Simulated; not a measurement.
CH2BNO can be A, `BOC#N`, or B, `BN=C=O`.

Calculated with an electronic-structure code (gas phase, PBE0-D4/def2-TZVP geometries, no zero-point term in ΔE). CCSD(T)/CBS adds triple-zeta CCSD(T) − MP2 to the extrapolated MP2 energy (def2 sets, frozen cores). Functionals use def2-TZVPP. B3LYP here is the variant with VWN-RPA as its local correlation; programs differ in this.

**Question.** Which is lower in electronic energy at CCSD(T)/CBS, and by how much? (An estimate is asked.)

**Answer.** Computed: B, by 20.6 kcal/mol.

**Question.** Give E(B) − E(A) in kcal/mol with B3LYP, CCSD(T)/def2-SVP, CCSD/def2-TZVPP, PBE-D4, LDA (SPW92), CCSD(T)/def2-TZVPP, MP2/def2-TZVPP. (An estimate is asked.)

**Answer.** Computed: B3LYP -26.2, CCSD(T)/def2-SVP -22.2, CCSD/def2-TZVPP -19.2, PBE-D4 -28.9, LDA (SPW92) -30.4, CCSD(T)/def2-TZVPP -20.2, MP2/def2-TZVPP -22.0. None reverses the order clearly.

**Question.** Does the order hold for the free energy at 298.15 K (harmonic terms from PBE0-D4)? (An estimate is asked.)

**Answer.** The calculation gave: Yes: G(B) − G(A) = -21.3 kcal/mol.

Largest T1 diagnostic: 0.017.

From r2SCAN to r2SCAN0 (25 % exact exchange), in def2-TZVPP and without D4, E(B) − E(A) moves by +1.5 kcal/mol. At CCSD(T), def2-SVP lies −1.6 kcal/mol from the extrapolated value and def2-TZVPP +0.4 kcal/mol.

Wall times of runs on species here (6 atoms): CCSD(T)/def2-SVP single point (2 runs), 1.3 to 1.5 s each; PBE-D4/def2-TZVPP single point (2 runs), 1.4 to 1.5 s each; CCSD(T)/def2-TZVPP single point (2 runs), 15 to 22 s each; PBE0-D4/def2-TZVP vibrational analysis (2 runs), 47 to 49 s each. They ran on 2 threads of AMD EPYC 7R13 or Arm Neoverse V1. The hosts were shared, so the times are rough. The program was a development build.
